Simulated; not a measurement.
Gas-phase electronic energies from the program, PBE0-D4/def2-TZVP geometries. CCSD(T)/CBS adds triple-zeta CCSD(T) − MP2 to the extrapolated MP2 energy (def2 sets, frozen cores). This one scheme is used for every species. Each species was taken in one conformer, which may not be the lowest.

`CB(C)[SiH2]F` + `BN` → `BN[SiH2]F` + `CBC`  (cleavage of the Si–B bond)

`CB(C)[SiH2]F`:

Cartesian coordinates in Å:
```
C 1.357 0.425 0.871
B 0.041 -0.043 0.181
C -1.037 -0.855 0.966
Si -0.327 0.397 -1.757
F 0.936 1.087 -2.483
H 1.162 1.469 1.169
H 1.606 -0.116 1.788
H 2.228 0.475 0.215
H -1.039 -0.654 2.041
H -2.058 -0.801 0.582
H -0.727 -1.907 0.858
H -0.669 -0.822 -2.547
H -1.473 1.344 -1.884
```

`BN`:

```xyz
6

B    -0.361    0.419    0.400
N     0.372   -0.431   -0.411
H    -0.397    0.211    1.578
H    -0.941    1.340   -0.099
H     0.445   -0.316   -1.408
H     0.882   -1.223   -0.060
```

`BN[SiH2]F`:

Cartesian coordinates in Å:
```
B -0.483 0.874 -1.191
N -0.375 -0.311 -0.446
Si 0.459 -0.480 1.056
F 1.895 -1.145 0.832
H 0.027 1.869 -0.762
H -1.078 0.872 -2.228
H -0.811 -1.138 -0.832
H -0.290 -1.403 1.938
H 0.658 0.863 1.633
```

`CBC`:

Cartesian coordinates in Å:
```
C 1.096 0.163 -0.825
B -0.257 0.493 -0.128
C -0.946 -0.451 0.901
H 1.854 0.766 -0.299
H 1.146 0.491 -1.866
H 1.414 -0.880 -0.749
H -0.800 1.533 -0.401
H -1.453 0.077 1.713
H -0.304 -1.234 1.312
H -1.749 -0.958 0.342
```

```json
{"species": "`CB(C)[SiH2]F`", "CCSD(T)/CBS(def2) energy (Eh)": "-494.64628"}
{"species": "`BN`", "CCSD(T)/CBS(def2) energy (Eh)": "-81.93499"}
{"species": "`BN[SiH2]F`", "CCSD(T)/CBS(def2) energy (Eh)": "-471.49877"}
{"species": "`CBC`", "CCSD(T)/CBS(def2) energy (Eh)": "-105.11307"}
```

**Question.** Work out ΔE.

**Answer.** ΔE = (-471.49877) + (-105.11307) − (-494.64628) − (-81.93499) = -0.03057 Eh = -19.2 kcal/mol.

Largest T1 diagnostic among the species: 0.012.

From BLYP to BHLYP (50 % exact exchange), in def2-TZVPP and without D4, ΔE moves by −3.6 kcal/mol. In def2-TZVPP, CCSD(T) changes the Hartree–Fock value by +4.3 kcal/mol (the triples alone add +0.5 kcal/mol) and MP2 changes it by +2.7 kcal/mol. At CCSD(T), def2-SVP lies +2.5 kcal/mol from the extrapolated value and def2-TZVPP +0.1 kcal/mol.

Wall-clock times of runs on species here (6 to 13 atoms): PBE0-D4/def2-TZVPP single point (4 runs), 0.65 to 3 s each; CCSD(T)/def2-SVP single point (4 runs), 0.35 to 4.3 s each; PBE0-D4/def2-TZVP relaxation (4 runs), 3.3 to 31 s each; CCSD(T)/def2-TZVPP single point (4 runs), 2.1 s to 2 min each; PBE0-D4/def2-TZVP vibrational analysis (4 runs), 9 s to 2.1 min each. They ran on 2 to 4 threads of Arm Neoverse V2 or Intel Xeon Platinum 8488C (where recorded). Some hosts were shared, so the times are rough. The program was a development build.
